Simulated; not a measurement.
A set of 12 reactions (redistribution), with CCSD(T)/CBS values in kJ/mol:

| reaction | ΔE |
| --- | --- |
| `OC[SiH](F)S` + `O[SiH](F)F` → `F[SiH](F)S` + `OC[SiH](O)F` | 15.0 |
| `B[Se][SiH2]Cl` + `NC(O)BF` → `B[Se]C(N)O` + `FB[SiH2]Cl` | 114.2 |
| `[BH2][GeH2][SiH3]` + `C#[C][GaH][CH3]` → `[BH2][GaH][CH3]` + `C#[C][GeH2][SiH3]` | 41.7 |
| `C=C[Si](N)(O)[SiH3]` + `[OH][Ge]([OH])([F])[Cl]` → `C=C[Si](N)(O)F` + `[OH][Ge]([OH])([SiH3])[Cl]` | -130.5 |
| `C[SiH](F)Br` + `N[SiH2]O[SiH](N)F` → `N[SiH2][SiH](F)Br` + `CO[SiH](N)F` | 250.9 |
| `C[Se][GeH2][F]` + `C[O][Ge]([CH3])([OH])[Cl]` → `C[O][Ge]([CH3])([Cl])[Se]C` + `[OH][GeH2][F]` | 1.9 |
| `C[SiH2]C[SiH2]O` + `O=C[O][GeH3]` → `C[SiH2][O][GeH3]` + `O=CC[SiH2]O` | -55.1 |
| `[NH2][Al]([NH2])[SiH2][SiH3]` + `[CH2]1[AlH][SiH2]1` → `[NH2][AlH][NH2]` + `[SiH3][SiH2][SiH]1[CH2][AlH]1` | -6.0 |
| `[OH][Hf]([OH])([Cl])[Cl]` + `C#C[SiH2]F` → `[OH][Hf]([F])([Cl])[Cl]` + `C#C[SiH2]O` | 1.7 |
| `B[BH][GeH3]` + `[SiH3][SiH2][SiH2][GeH3]` → `[SiH3][SiH2][BH][GeH3]` + `B[SiH2][GeH3]` | 41.6 |
| `N[SiH](F)F` + `BO[SiH2]S` → `F[SiH](F)O[SiH2]S` + `BN` | -71.4 |
| `[F][Ge][F]` + `CC(C)(C)[O][AlH2]` → `CC(C)(C)[O][Ge][F]` + `[F][AlH2]` | -32.9 |

Isolated molecules relaxed with PBE0-D4/def2-TZVP; ΔE leaves out vibrations. CCSD(T)/CBS is the MP2 limit (def2-TZVPP, def2-QZVPP) plus CCSD(T) − MP2 in def2-TZVPP, frozen cores. This one scheme is used for every species. DFT in def2-TZVPP. B3LYP here is the variant with VWN-RPA as its local correlation; programs differ in this. Elements past krypton have def2 core potentials. For Br, Ga, Ge, Hf, Se outer-core shells are correlated without core-valence functions, which leaves a few kJ/mol of doubt a bond. Scalar relativity is left out up to krypton. Each species was taken in one conformer, which may not be the lowest.

Give the mean, mean absolute and largest difference (level minus CCSD(T)/CBS, kJ/mol) for: PBE0-D4, B3LYP-D4, ωB97X-V, ωB97M-V, B2PLYP, PBE0, B3LYP, HF/def2-TZVPP, CCSD/def2-TZVPP, CCSD(T)/def2-TZVPP, HF/def2-QZVPP, SCS-MP2/def2-QZVPP, HF/CBS(def2), MP2/CBS(def2). (Best estimate.)

The program gave:
| level | mean | mean absolute | largest |
| --- | --- | --- | --- |
| PBE0-D4 | 0.5 | 6.0 | -18.9 |
| B3LYP-D4 | -0.9 | 3.7 | -11.2 |
| ωB97X-V | 0.9 | 5.2 | -11.2 |
| ωB97M-V | 1.5 | 2.8 | 8.5 |
| B2PLYP | 0.3 | 2.1 | 4.8 |
| PBE0 | 0.9 | 6.5 | -19.9 |
| B3LYP | -0.3 | 4.5 | -13.1 |
| HF/def2-TZVPP | 2.4 | 5.3 | 14.4 |
| CCSD/def2-TZVPP | 0.5 | 1.7 | 5.4 |
| CCSD(T)/def2-TZVPP | 0.1 | 2.2 | 7.6 |
| HF/def2-QZVPP | 2.4 | 5.8 | -15.0 |
| SCS-MP2/def2-QZVPP | 0.4 | 2.2 | 6.8 |
| HF/CBS(def2) | 2.4 | 5.9 | -15.3 |
| MP2/CBS(def2) | 1.0 | 3.6 | 12.9 |

The largest T1 diagnostic in the set is 0.015, for `O=C[O][GeH3]` (customary mark 0.02).

CCSD(T)/CBS is a level of theory with its own doubt, and the functionals carry their triple-zeta basis error, so these figures describe this set and don't rank the functionals.

Wall-clock times of runs on species here (3 to 17 atoms): PBE0-D4/def2-TZVPP single point (48 runs), 0.3 to 11 s each on 2 to 8 threads, plus one NVIDIA H100 GPU for 7 of the runs; B97M-V/def2-TZVPP single point (33 runs), 0.9 to 15 s each on 2 to 8 threads, plus one NVIDIA H100 GPU for 3 of the runs; CCSD(T)/def2-QZVPP single point (9 runs), 3.1 s to 8.8 min each on 2 to 4 threads, plus one NVIDIA H100 GPU for 5 of the runs; wB97M-V/def2-TZVPP single point (48 runs), 1.1 to 21 s each on 2 to 8 threads, plus one NVIDIA H100 GPU for 7 of the runs; PBE0-D4/def2-TZVP relaxation (48 runs), 1.4 s to 2.8 min each on 2 to 8 threads, plus one NVIDIA H100 GPU for 8 of the runs; PBE0-D4/def2-TZVP vibrational analysis (32 runs), 3 s to 20 min each on 2 to 8 threads, plus one NVIDIA H100 GPU for 2 of the runs. They ran on various AMD EPYC, Arm Neoverse and Intel Xeon processors (where recorded). Some hosts and some GPUs were shared, and the program was a development build.
